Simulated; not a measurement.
Family: mixed sandwiches, spin qubits among them. All species are isolated molecules in the gas phase. Each species was relaxed from one start; no search for lower structures was made at this level. Multiplicities of some members were assumed. In the def2 sets, heavy atoms carry core potentials.

The LUMO from two functionals at the same geometries (r2SCAN-D4/def2-SVP), both: PBE-D3(BJ)/def2-TZVP and r2SCAN-D4/def2-TZVP.

```
species                 PBE-D3(BJ)/def2-TZVP (eV)  r2SCAN-D4/def2-TZVP (eV)
----------------------  -------------------------  ------------------------
CpTi(C7H7) (troticene)                      -2.75                     -2.56
CpCr(C7H7)                                  -1.34                     -1.22
CpCo(C4H4)                                  -1.46                     -1.27
CpSc(cot)                                   -1.78                     -1.58
CpY(cot)                                    -1.37                     -1.13
[CpFe(C6H6)]+                               -6.76                     -6.53
```

Over these rows, drawn at random from the members with no instability flagged (it was tested for open shells, ions and some series alone), PBE minus r2SCAN-D4: mean -0.20 eV, from -0.24 eV to -0.12 eV.
